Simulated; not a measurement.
Species: Kr+. Configuration: [Ar] 3d10 4s2 4p5 (the NIST ground configuration). Method: scalar-relativistic Kohn-Sham, exchange-only r2SCAN, spin-unpolarised, spherical densities, finite nucleus; meta-GGA in the generalised Kohn-Sham scheme; Fermi nuclear charge, rms radius 4.1884 fm; computed with a radial shooting solver on a logarithmic mesh with Libxc functionals.

Radial electron density D(r) = 4 pi r^2 rho(r):

r (bohr),D(r) (e/bohr)
0.002703,2.925
0.00352,4.591
0.004621,7.168
0.006017,10.79
0.007834,15.76
0.01028,22.34
0.01339,29.79
0.01744,37.21
0.0227,42.85
0.0298,44.80
0.0388,42.38
0.05053,38.17
0.06579,37.33
0.08636,43.49
0.1125,51.89
0.1464,52.27
0.1907,41.29
0.2503,30.47
0.3259,32.14
0.4243,37.29
0.557,30.94
0.7253,17.14
0.9444,8.051
1.23,5.780
1.614,4.904
2.102,2.958
2.737,1.109
3.564,0.2411
4.678,0.02564
6.091,0.001312

D(r) has 3 maxima, at r = 0.0291, 0.130, 0.431 bohr, and minima at 0.0603, 0.273 bohr, inside which lie 2.07, 11.01 electrons.

The calculation behind this took 0.12 s of wall time on one thread of Intel Xeon Platinum 8259CL. The host was shared, so the time is rough.
